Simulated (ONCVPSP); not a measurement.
Sm (Z = 62): ONCV pseudisation with LDA (Perdew-Zunger), fully relativistic reference atom.

ONCVPSP 4.0.1 was run on this input:

```
# ATOM AND REFERENCE CONFIGURATION
# atsym  z   nc   nv     iexc    psfile
  Sm 62.00    9    4        3      upf
#
#   n    l    f
    1    0    2.00
    2    0    2.00
    2    1    6.00
    3    0    2.00
    3    1    6.00
    3    2   10.00
    4    0    2.00
    4    1    6.00
    4    2   10.00
    4    3    6.00
    5    0    2.00
    5    1    6.00
    6    0    2.00
#
# PSEUDOPOTENTIAL AND OPTIMIZATION
# lmax
    3
#
#   l,   rc,      ep,       ncon, nbas, qcut
    0    2.50    0.00    4    8    4.30
    1    2.50    0.00    4    8    5.30
    2    2.65    0.14    4    8    4.00
    3    1.45    0.00    3    7   10.60
#
# LOCAL POTENTIAL
# lloc, lpopt,  rc(5),   dvloc0
    4    5    1.00    2.00
#
# VANDERBILT-KLEINMAN-BYLANDER PROJECTORs
# l, nproj, debl
    0    2    0.40
    1    2    1.70
    2    2    1.60
    3    1    1.40
#
# MODEL CORE CHARGE
# icmod, fcfact, rcfact
    3    3.25    1.20
#
# LOG DERIVATIVE ANALYSIS
# epsh1, epsh2, depsh
   -3.00    5.00    0.02
#
# OUTPUT GRID
# rlmax, drl
    6.00    0.01
#
# TEST CONFIGURATIONS
# ncnf
    4
# nvcnf
#   n    l    f
    4
    4    3    6.00
    5    0    2.00
    5    1    6.00
    6    0    1.00
#
    4
    4    3    6.00
    5    0    2.00
    5    1    6.00
    6    0    0.00
#
    4
    4    3    5.00
    5    0    2.00
    5    1    6.00
    6    0    0.00
#
    5
    4    3    5.00
    5    0    2.00
    5    1    6.00
    6    0    1.00
    5    2    1.00
#
```

Command:

```bash
oncvpspr.x < Sm.dat > Sm.out
```

Output (shortened: citation, most of the input echo, consistency checks and plot data are left out):

```
ONCVPSP  (Optimized Norm-Conservinng Vanderbilt PSeudopotential)
relativistic version 4.0.1

#   n    l    f        energy (Ha)
    1    0    2.00    -1.7121034D+03
    2    0    2.00    -2.7968245D+02
    2    1    6.00    -2.4306850D+02    -2.6519672D+02
    3    0    2.00    -6.1257531D+01
    3    1    6.00    -5.0534011D+01    -5.5012586D+01
    3    2   10.00    -3.8693818D+01    -3.9667509D+01
    4    0    2.00    -1.2153866D+01
    4    1    6.00    -8.7712236D+00    -9.7604506D+00
    4    2   10.00    -4.6500596D+00    -4.8267275D+00
    4    3    6.00    -8.9141964D-02    -1.0907727D-01
    5    0    2.00    -1.5919756D+00
    5    1    6.00    -8.1776421D-01    -9.4911456D-01
    6    0    2.00    -1.3692661D-01

Reference configufation results
  iterations    39
  all-electron total energy (Ha)   -1.04272819D+04

Begin loop to  construct optimized pseudo wave functions
and semi-local pseudopoentials for all angular momenta

Calculating optimized projector #   1

 for l=   0

    Fraction of norm inside rc  0.974746
    Optimizing pswf for qcut=   4.30 a_B^-1,  ecut=   9.24 Ha
    Residual kinetic energy error=  1.58D-05 Ha

    Energy error per electron        Cutoff
         Ha          eV             Ha
         0.01000     0.27211        2.48
         0.00100     0.02721        5.50
         0.00010     0.00272        7.78
         0.00001     0.00027       11.91

Calculating optimized projector #   2

 for l=   0

    Fraction of norm inside rc  0.087059
    Optimizing pswf for qcut=   4.30 a_B^-1,  ecut=   9.24 Ha
    Residual kinetic energy error=  3.30D-05 Ha

    Energy error per electron        Cutoff
         Ha          eV             Ha
         0.01000     0.27211        2.05
         0.00100     0.02721        5.47
         0.00010     0.00272        8.29
         0.00001     0.00027       15.02

   Wellstate for l =  1  n =  7 kap= -2
     eigenvalue =   0.8822
     asymptotic potential =   1.3822
     half-point radius =  5.3376

Calculating optimized projector #   1

 for l=   1

    Fraction of norm inside rc  0.900703
    Optimizing pswf for qcut=   5.30 a_B^-1,  ecut=  14.06 Ha
    Residual kinetic energy error=  4.03D-07 Ha

    Energy error per electron        Cutoff
         Ha          eV             Ha
         0.01000     0.27211        4.56
         0.00100     0.02721        5.92
         0.00010     0.00272        7.32
         0.00001     0.00027       10.93

Calculating optimized projector #   2

 for l=   1

    Fraction of norm inside rc  0.137679
    Optimizing pswf for qcut=   5.30 a_B^-1,  ecut=  14.06 Ha
    Residual kinetic energy error=  6.48D-06 Ha

    Energy error per electron        Cutoff
         Ha          eV             Ha
         0.01000     0.27211        4.37
         0.00100     0.02721        5.89
         0.00010     0.00272       10.85
         0.00001     0.00027       13.91

   Wellstate for l =  1  n =  7 kap=  1
     eigenvalue =   0.7509

Calculating optimized projector #   1

 for l=   1

    Fraction of norm inside rc  0.929953
    Optimizing pswf for qcut=   5.30 a_B^-1,  ecut=  14.06 Ha
    Residual kinetic energy error=  1.13D-07 Ha

    Energy error per electron        Cutoff
         Ha          eV             Ha
         0.01000     0.27211        5.32
         0.00100     0.02721        7.01
         0.00010     0.00272        8.41
         0.00001     0.00027        9.54

Calculating optimized projector #   2

 for l=   1

    Fraction of norm inside rc  0.152185
    Optimizing pswf for qcut=   5.30 a_B^-1,  ecut=  14.06 Ha
    Residual kinetic energy error=  5.19D-06 Ha

    Energy error per electron        Cutoff
         Ha          eV             Ha
         0.01000     0.27211        4.90
         0.00100     0.02721        6.54
         0.00010     0.00272        8.18
         0.00001     0.00027       13.39

WARNING wellstate: moderately localized bound state found for n= 5 l=  2
WARNING scattering state with energy  0.05000000
WARNING will be used for the first projector

   Wellstate for l =  2  n =  6 kap= -3
     eigenvalue =   0.0500
     asymptotic potential =   0.5500
     half-point radius = 25.1008

   Wellstate for l =  2  n =  7 kap= -3
     eigenvalue =   1.6500
     asymptotic potential =   2.1500
     half-point radius =  4.7479

Calculating optimized projector #   1

 for l=   2

    Fraction of norm inside rc  0.074132
    Optimizing pswf for qcut=   4.00 a_B^-1,  ecut=   8.01 Ha
    Residual kinetic energy error=  2.21D-05 Ha

    Energy error per electron        Cutoff
         Ha          eV             Ha
         0.01000     0.27211        3.19
         0.00100     0.02721        5.26
         0.00010     0.00272        6.96
         0.00001     0.00027       10.49

Calculating optimized projector #   2

 for l=   2

    Fraction of norm inside rc  0.187054
    Optimizing pswf for qcut=   4.00 a_B^-1,  ecut=   8.01 Ha
    Residual kinetic energy error=  1.71D-03 Ha

    Energy error per electron        Cutoff
         Ha          eV             Ha
         0.01000     0.27211        6.36
         0.00100     0.02721        8.65
         0.00010     0.00272       14.58
         0.00001     0.00027       36.00

   Wellstate for l =  2  n =  5 kap=  2
     eigenvalue =   0.1400

   Wellstate for l =  2  n =  7 kap=  2
     eigenvalue =   1.5288

Calculating optimized projector #   1

 for l=   2

    Fraction of norm inside rc  0.443055
    Optimizing pswf for qcut=   4.00 a_B^-1,  ecut=   8.01 Ha
    Residual kinetic energy error=  1.26D-04 Ha

    Energy error per electron        Cutoff
         Ha          eV             Ha
         0.01000     0.27211        4.76
         0.00100     0.02721        6.56
         0.00010     0.00272        8.71
         0.00001     0.00027       28.59

Calculating optimized projector #   2

 for l=   2

    Fraction of norm inside rc  0.190447
    Optimizing pswf for qcut=   4.00 a_B^-1,  ecut=   8.01 Ha
    Residual kinetic energy error=  2.12D-03 Ha

    Energy error per electron        Cutoff
         Ha          eV             Ha
         0.01000     0.27211        6.52
         0.00100     0.02721        8.93
         0.00010     0.00272       16.65
         0.00001     0.00027       37.73

Calculating optimized projector #   1

 for l=   3

    Fraction of norm inside rc  0.818046
    Optimizing pswf for qcut=  10.61 a_B^-1,  ecut=  56.27 Ha
    Residual kinetic energy error=  1.34D-04 Ha

    Energy error per electron        Cutoff
         Ha          eV             Ha
         0.01000     0.27211       44.95
         0.00100     0.02721       50.75
         0.00010     0.00272       64.77

Calculating optimized projector #   1

 for l=   3

    Fraction of norm inside rc  0.827782
    Optimizing pswf for qcut=  10.61 a_B^-1,  ecut=  56.27 Ha
    Residual kinetic energy error=  1.22D-04 Ha

    Energy error per electron        Cutoff
         Ha          eV             Ha
         0.01000     0.27211       45.13
         0.00100     0.02721       50.80
         0.00010     0.00272       60.55

Construct Vanderbilt / Kleinmman-Bylander projectors

B matrix Hermiticity error, ll=  0  kap= -1
   1   2    1.0651D-04

  Orthonormal projector coefficients  1.2870E+01  1.0158E+00

B matrix Hermiticity error, ll=  1  kap= -2
   1   2   -1.4013D-04

  Orthonormal projector coefficients  9.1289E+00  6.9721E-01

B matrix Hermiticity error, ll=  1  kap=  1
   1   2   -1.5739D-04

  Orthonormal projector coefficients  9.1916E+00  7.0852E-01

B matrix Hermiticity error, ll=  2  kap= -3
   1   2    3.5479D-05

  Orthonormal projector coefficients  8.5893E+00  1.1808E+00

B matrix Hermiticity error, ll=  2  kap=  2
   1   2   -8.4783D-05

  Orthonormal projector coefficients  1.0788E+01  1.5041E+00

 Orthonormal scalar projector coefficients, l =  1
  9.1427E+00  7.0318E-01  4.9285E-03  2.0755E-05

 Orthonormal spin-orbit projector coefficients, l =  1
 -4.0023E-01  3.0855E-01  4.2887E-02 -4.9668E-04

 Orthonormal scalar projector coefficients, l =  2
  9.4402E+00  1.3358E+00  2.8552E-03  2.7103E-05

 Orthonormal spin-orbit projector coefficients, l =  2
 -1.0505E+00  3.4077E-02  9.0034E-03 -1.3456E-03

 Orthonormal scalar projector coefficients, l =  3
 -5.9283E+00 -2.8675E-05

 Orthonormal spin-orbit projector coefficients, l =  3
  2.0190E-02 -2.8066E-03

Model core correction analysis
  based on d2Exc/dn_idn_j

d2excae - all-electron derivatives

   -1.566364D-02   -1.033031D-02   -8.051371D-03   -1.425171D-03
   -1.033049D-02   -1.829222D-02   -1.598289D-02   -1.425086D-03
   -8.051578D-03   -1.598276D-02   -1.591594D-02   -2.633960D-03
   -1.424907D-03   -1.425039D-03   -2.633642D-03   -2.191541D-02

d2excps - pseudofunction derivatives with no core correction

   -4.036823D-02   -2.600064D-02   -1.706681D-02   -2.640202D-03
   -2.600073D-02   -2.628572D-02   -2.078545D-02   -2.176483D-03
   -1.706653D-02   -2.078530D-02   -2.170939D-02   -3.339163D-03
   -2.640203D-03   -2.177199D-03   -3.339474D-03   -2.370561D-02

rms 2nd derivative error    9.406954E-03

rmatch, rhocmatch    0.9222   13.6656

Teter function model core charge with specified parameters

d2excps - pseudofunction derivatives with core correction

   -3.143059D-02   -2.098752D-02   -1.494516D-02   -2.239042D-03
   -2.098726D-02   -2.152705D-02   -1.933310D-02   -1.778846D-03
   -1.494465D-02   -1.933286D-02   -2.096646D-02   -3.234449D-03
   -2.238694D-03   -1.778752D-03   -3.233954D-03   -2.367123D-02

rms 2nd derivative error    6.297698E-03

Pseudoatom total energy  -80.516290

Diagnostic tests using Vanderbilt-Kleinman-Bylander pseudopotentials
  relativistic with J = L +/- 1/2 projectors

   l  kap   rcore       rmatch      e in        delta e    norm test   slope test

   0  -1   2.5044338   2.5804738  -1.5919756   0.0000009   1.0001429   1.0001336
   0  -1   2.5044338   2.5804738  -0.1369266   0.0000007   1.0000161   1.0000128

   1  -2   2.5044338   2.5804738  -0.8177642  -0.0000007   1.0000655   1.0000692
   1   1   2.5044338   2.5804738  -0.9491146   0.0000001   1.0000786   1.0000766
   1  -2   2.5044338   2.5804738   0.8822358   0.0000116   1.0001917   1.0001917
   1   1   2.5044338   2.5804738   0.8520057   0.0000119   1.0001549   1.0001549

   2  -3   2.6588226   2.7395502   0.0500000   0.0000005   1.0000504   1.0000504
   2   2   2.6588226   2.7395502  -0.0711685   0.0000009   1.0000429   1.0000429
   2  -3   2.6588226   2.7395502   1.6500000   0.0000202   1.0001555   1.0001555
   2   2   2.6588226   2.7395502   1.6405579   0.0000213   1.0001528   1.0001528

   3  -4   1.4530927   1.4972117  -0.0891420  -0.0001345   0.9999410   0.9997932
   3   3   1.4530927   1.4972117  -0.1090773  -0.0001174   0.9999620   0.9997312

Diagnostic tests using Vanderbilt-Kleinman-Bylander pseudopotentials
  relativistic with scalar and spin-orbit non-local projectors

   l  kap   rcore       rmatch      e in        delta e    norm test   slope test

   0  -1   2.5044338   2.5804738  -1.5919756   0.0000009   1.0001429   1.0001336
   0  -1   2.5044338   2.5804738  -0.1369266   0.0000007   1.0000161   1.0000128

   1  -2   2.5044338   2.5804738  -0.8177642  -0.0002542   1.0001184   0.9998759
   1   1   2.5044338   2.5804738  -0.9491146  -0.0002205   1.0000877   0.9999127
   1  -2   2.5044338   2.5804738   0.8822358  -0.0000035   1.0002290   1.0002290
   1   1   2.5044338   2.5804738   0.8520057  -0.0000532   1.0002324   1.0002324

   2  -3   2.6588226   2.7395502   0.0500000  -0.0010567   1.0004856   1.0004856
   2   2   2.6588226   2.7395502  -0.0711685  -0.0009720   1.0004766   1.0004766
   2  -3   2.6588226   2.7395502   1.6500000  -0.0004771   0.9997155   0.9997155
   2   2   2.6588226   2.7395502   1.6405579  -0.0004252   0.9997336   0.9997336

   3  -4   1.4530927   1.4972117  -0.0891420  -0.0001338   0.9999408   0.9997939
   3   3   1.4530927   1.4972117  -0.1090773  -0.0001167   0.9999618   0.9997319

Ghost test for J = L + 1/2

 Testing for bound ghosts
   n   l    E NL Schr. Eq   E Basis Diag.   E Cutoff

       0                       -4.329686     42.27  WARNING - GHOST(-)
   1   0       -1.591975       -1.591970     42.27
   2   0       -0.136926       -0.121326     42.27

   2   1       -0.817765       -0.817759     48.53

   3   2       -0.064923       -0.059581     48.62

   4   3       -0.089276       -0.086189    102.39

 Testing for highly-localized positive-energy ghosts
       l    <radius>/rc     E Basis Diag.   E Cutoff

       1        0.237733        1.720679     48.53  WARNING - GHOST(+)

       2        0.903829        9.623171     48.62  WARNING - GHOST(+)

Ghost test for J = L - 1/2

 Testing for bound ghosts
   n   l    E NL Schr. Eq   E Basis Diag.   E Cutoff

       0                       -4.329686     42.27  WARNING - GHOST(-)
   1   0       -1.591975       -1.591970     42.27
   2   0       -0.136926       -0.121326     42.27

   2   1       -0.949114       -0.949110     48.53

   3   2       -0.071603       -0.067052     48.62

   4   3       -0.109195       -0.106513    102.39

 Testing for highly-localized positive-energy ghosts
       l    <radius>/rc     E Basis Diag.   E Cutoff

       1        0.355124        2.320381     48.53  WARNING - GHOST(+)

       2        0.297711       10.896666     48.62  WARNING - GHOST(+)

Test configuration 0

   n   l kap    f        eae           eps        diff
   1   0  -1  2.0000-1712.10340734
   2   0  -1  2.0000 -279.68244501
   2   1  -2  4.0000 -243.06850337
   2   1   1  2.0000 -265.19671653
   3   0  -1  2.0000  -61.25753074
   3   1  -2  4.0000  -50.53401110
   3   1   1  2.0000  -55.01258585
   3   2  -3  6.0000  -38.69381781
   3   2   2  4.0000  -39.66750899
   4   0  -1  2.0000  -12.15386579
   4   1  -2  4.0000   -8.77122357
   4   1   1  2.0000   -9.76045057
   4   2  -3  6.0000   -4.65005965
   4   2   2  4.0000   -4.82672752
   4   3  -4  3.4286   -0.08914196   -0.08927643   -1.34E-04
   4   3   3  2.5714   -0.10907727   -0.10919463   -1.17E-04
   5   0  -1  2.0000   -1.59197559   -1.59197469    9.06E-07
   5   1  -2  4.0000   -0.81776421   -0.81776488   -6.78E-07
   5   1   1  2.0000   -0.94911456   -0.94911450    6.22E-08
   6   0  -1  2.0000   -0.13692661   -0.13692593    6.82E-07

    Total energies and differences
      AE_ref= -1.04272819E+04  AE_tst= -1.04272819E+04  dif=  0.00E+00
      PS_ref= -8.05162897E+01  PS_tst= -8.05162897E+01  dif= -5.68E-14
      PSP excitation error=  5.68E-14

Test configuration 1

   n   l kap    f        eae           eps        diff
   1   0  -1  2.0000-1712.33138062
   2   0  -1  2.0000 -279.90923101
   2   1  -2  4.0000 -243.29540319
   2   1   1  2.0000 -265.42370888
   3   0  -1  2.0000  -61.48289673
   3   1  -2  4.0000  -50.75939005
   3   1   1  2.0000  -55.23802372
   3   2  -3  6.0000  -38.91933477
   3   2   2  4.0000  -39.89305058
   4   0  -1  2.0000  -12.37978435
   4   1  -2  4.0000   -8.99738894
   4   1   1  2.0000   -9.98646107
   4   2  -3  6.0000   -4.87651954
   4   2   2  4.0000   -5.05313317
   4   3  -4  3.4286   -0.31586127   -0.31685556   -9.94E-04
   4   3   3  2.5714   -0.33586999   -0.33687631   -1.01E-03
   5   0  -1  2.0000   -1.82115299   -1.82075377    3.99E-04
   5   1  -2  4.0000   -1.04592638   -1.04559967    3.27E-04
   5   1   1  2.0000   -1.17775382   -1.17741876    3.35E-04
   6   0  -1  1.0000   -0.31897277   -0.31892127    5.15E-05

    Total energies and differences
      AE_ref= -1.04272819E+04  AE_tst= -1.04270555E+04  dif=  2.26E-01
      PS_ref= -8.05162897E+01  PS_tst= -8.02902284E+01  dif=  2.26E-01
      PSP excitation error=  3.55E-04

Test configuration 2

   n   l kap    f        eae           eps        diff
   1   0  -1  2.0000-1712.59701979
   2   0  -1  2.0000 -280.17287944
   2   1  -2  4.0000 -243.55921436
   2   1   1  2.0000 -265.68766602
   3   0  -1  2.0000  -61.74434384
   3   1  -2  4.0000  -51.02085347
   3   1   1  2.0000  -55.49958010
   3   2  -3  6.0000  -39.18101058
   3   2   2  4.0000  -40.15476463
   4   0  -1  2.0000  -12.64196528
   4   1  -2  4.0000   -9.25991577
   4   1   1  2.0000  -10.24877036
   4   2  -3  6.0000   -5.13944715
   4   2   2  4.0000   -5.31598612
   4   3  -4  3.4286   -0.57867541   -0.58124194   -2.57E-03
   4   3   3  2.5714   -0.59879746   -0.60142195   -2.62E-03
   5   0  -1  2.0000   -2.08714014   -2.08645218    6.88E-04
   5   1  -2  4.0000   -1.30925955   -1.30852474    7.35E-04
   5   1   1  2.0000   -1.44222496   -1.44149634    7.29E-04
   6   0  -1  0.0000   -0.50673337   -0.50673337    0.00E+00

    Total energies and differences
      AE_ref= -1.04272819E+04  AE_tst= -1.04266404E+04  dif=  6.41E-01
      PS_ref= -8.05162897E+01  PS_tst= -7.98752661E+01  dif=  6.41E-01
      PSP excitation error=  4.76E-04

Test configuration 3

psatom_r: WARNING lschvkbb convergence error n,l,kap,iter=   4   3  -4

ea(ii),et,emin,emax -8.927643E-02 -9.820407E-02 -9.820407E-02 -9.820407E-02

psatom_r: WARNING lschvkbb convergence error n,l,kap,iter=   4   3  -4

ea(ii),et,emin,emax -8.927643E-02 -8.034879E-02 -8.034879E-02 -8.034879E-02

psatom_r: WARNING lschvkbb convergence error n,l,kap,iter=   1   0  -1

ea(ii),et,emin,emax -1.604713E+00 -1.765184E+00 -1.765184E+00 -1.765184E+00

psatom_r: WARNING lschvkbb convergence error n,l,kap,iter=   2   1  -2

ea(ii),et,emin,emax -8.291780E-01 -7.462602E-01 -7.462602E-01 -7.462602E-01

psatom_r: WARNING lschvkbb convergence error n,l,kap,iter=   2   0  -1

ea(ii),et,emin,emax -1.435775E-01 -1.579352E-01 -1.579352E-01 -1.579352E-01
run_config_r: WARNING for fully non-local PS atom,
 WARNING no output for configuration 4

Test configuration 4

psatom_r: WARNING lschvkbb convergence error n,l,kap,iter=   4   3  -4

ea(ii),et,emin,emax -8.927643E-02 -9.820407E-02 -9.820407E-02 -9.820407E-02

psatom_r: WARNING lschvkbb convergence error n,l,kap,iter=   4   3  -4

ea(ii),et,emin,emax -8.927643E-02 -8.034879E-02 -8.034879E-02 -8.034879E-02

psatom_r: WARNING lschvkbb convergence error n,l,kap,iter=   1   0  -1

ea(ii),et,emin,emax -1.601996E+00 -1.762195E+00 -1.762195E+00 -1.762195E+00

psatom_r: WARNING lschvkbb convergence error n,l,kap,iter=   2   1  -2

ea(ii),et,emin,emax -8.265375E-01 -7.438838E-01 -7.438838E-01 -7.438838E-01

psatom_r: WARNING lschvkbb convergence error n,l,kap,iter=   2   0  -1

ea(ii),et,emin,emax -1.416307E-01 -1.557938E-01 -1.557938E-01 -1.557938E-01
run_config_r: WARNING for fully non-local PS atom,
 WARNING no output for configuration 5
```

Note: ghosts flagged at negative energy: s at -117.8 eV; GHOST(+) flagged for p3/2 at 46.8 eV, p1/2 at 63.1 eV, d5/2 at 261.9 eV, d3/2 at 296.5 eV. A true bound ghost makes a file unfit for plane-wave use.

The run took about 6 s on one core of a shared server CPU.
